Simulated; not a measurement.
All-electron atom: Sm3+ in [Kr] 4d10 4f5 5s2 5p5 5f1 (not the ground configuration). Method: scalar-relativistic Kohn-Sham, LDA (Slater exchange, Perdew-Wang correlation), spin-polarised, spherical densities, point nucleus; open shells are filled with parallel spins first (spin-orbit coupling, left out, can overturn this in heavy ions); computed with a radial shooting solver on a logarithmic mesh with Libxc functionals.

X-ray form factor f0, the Fourier transform of the density (f0(0) = 59):

sin(theta)/lambda (1/angstrom),f0 (electrons)
0.05,58.112
0.1,55.956
0.15,53.242
0.2,50.247
0.25,47.122
0.3,44.046
0.4,38.519
0.5,33.972
0.6,30.200
0.8,24.307
1,20.223
1.25,16.977
1.5,14.746
2,11.024

The run behind this took 0.54 s (wall time) on one thread (processor not recorded).
